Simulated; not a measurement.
Total energies of Cu(tfac)(CO) (C6H4CuF3O3) from the program at PBE-D4/def2-TZVP, gas phase (1 Eh = 27.2114 eV = 2625.5 kJ/mol). The reference geometry is relaxed at PBE-D4/def2-SVP.

```json
{"state": "charge 0 singlet", "geometry": "reference", "energy (Eh)": "-2396.15660"}
{"state": "charge 1 doublet", "geometry": "reference", "energy (Eh)": "-2395.84183"}
{"state": "charge 1 doublet", "geometry": "relaxed at PBE-D4/def2-SVP", "energy (Eh)": "-2395.85218"}
{"state": "charge -1 doublet", "geometry": "reference", "energy (Eh)": "-2396.17846"}
{"state": "charge -1 doublet", "geometry": "relaxed at PBE-D4/def2-SVP", "energy (Eh)": "-2396.18711"}
{"state": "free Cu atom (doublet)", "geometry": "–", "energy (Eh)": "-1640.24447"}
{"state": "free O atom (triplet)", "geometry": "–", "energy (Eh)": "-75.00967"}
{"state": "free C atom (triplet)", "geometry": "–", "energy (Eh)": "-37.79597"}
{"state": "free F atom (doublet)", "geometry": "–", "energy (Eh)": "-99.66912"}
{"state": "free H atom (doublet)", "geometry": "–", "energy (Eh)": "-0.49962"}
```

Single mean-field runs in def2-TZVP are fitted with def2-universal-jkfit.

Task: Work out the vertical ionisation energy to the doublet.

Result: E(charge 1 doublet) − E(charge 0 singlet) = -2395.84183 − (-2396.15660) = 0.31477 Eh = 8.57 eV. For comparison, −ε of the highest occupied level is 5.91 eV at this level, 2.66 eV less.

Task: Work out the vertical electron affinity, to the doublet.

Result: E(charge 0 singlet) − E(charge -1 doublet) = -2396.15660 − (-2396.17846) = 0.02186 Eh = 0.59 eV. The basis lacks diffuse functions, which makes affinities too small.

Task: Give the fundamental gap IE − EA, the Mulliken electronegativity (IE + EA)/2 and the hardness (IE − EA)/2.

Result: From the values in Eh: IE − EA = 0.31477 − 0.02186 = 0.29291 Eh = 7.97 eV; (IE + EA)/2 = 4.58 eV; (IE − EA)/2 = 3.99 eV. The HOMO–LUMO gap of the same run is 2.89 eV, 5.08 eV smaller than the fundamental gap.

Task: How much does the charge 1 doublet relax, and what is the adiabatic ionisation energy?

Result: Relaxation: -2395.84183 − (-2395.85218) = 0.01035 Eh = 0.28 eV. Adiabatic ionisation energy: 0.30442 Eh = 8.28 eV, without zero-point energy. 

Task: How much does the charge -1 doublet relax, and what is the adiabatic electron affinity?

Result: Relaxation: -2396.17846 − (-2396.18711) = 0.00865 Eh = 0.24 eV. Adiabatic electron affinity: 0.03051 Eh = 0.83 eV, without zero-point energy. 

Task: What is the binding energy per atom against free atoms?

Result: Atoms: 1 × (-1640.24447) + 3 × (-75.00967) + 6 × (-37.79597) + 3 × (-99.66912) + 4 × (-0.49962) = -2393.05514 Eh. Binding: -2393.05514 − (-2396.15660) = 3.10146 Eh = 84.40 eV, or 4.96 eV for each of 17 atoms (no zero-point energy, no counterpoise term).

At PBE-D4/def2-TZVP the gap within one spin of the charge 1 doublet nearly closes, so an electron or hole may be smeared out by delocalisation error. At PBE-D4/def2-TZVP the gap within one spin of the charge -1 doublet nearly closes, so an electron or hole may be smeared out by delocalisation error. At PBE-D4/def2-TZVP the gap within one spin of the relaxed charge -1 doublet nearly closes, so an electron or hole may be smeared out by delocalisation error. At PBE-D4/def2-TZVP the highest occupied level of the charge -1 doublet lies above zero (up to 1.77 eV). By energy differences its removal costs 0.59 eV (vertical, to the charge 0 singlet, at PBE-D4/def2-TZVP); self-interaction error and the lack of diffuse functions both raise the level. At PBE-D4/def2-TZVP the highest occupied level of the relaxed charge -1 doublet lies above zero (up to 1.35 eV). By energy differences its removal costs 0.83 eV (each at its own geometry, to the charge 0 singlet, at PBE-D4/def2-TZVP); self-interaction error and the lack of diffuse functions both raise the level.

Time and hardware: 5 timed runs behind this (PBE-D4/def2-TZVP single point; inputs of 17 atoms) needed 3.8 to 15 s of wall time each (median 4.8 s), on one NVIDIA H100 GPU, with 2 threads of AMD EPYC 7R13. Launch command: `dft run in.yaml --threads 2 --pin off --events-out ev --progress --plain --max-ram 32768MiB --backend cuda --devices 0, --max-vram 18GiB`. The hosts and some GPUs were shared, so the times are rough. The program was a development build.
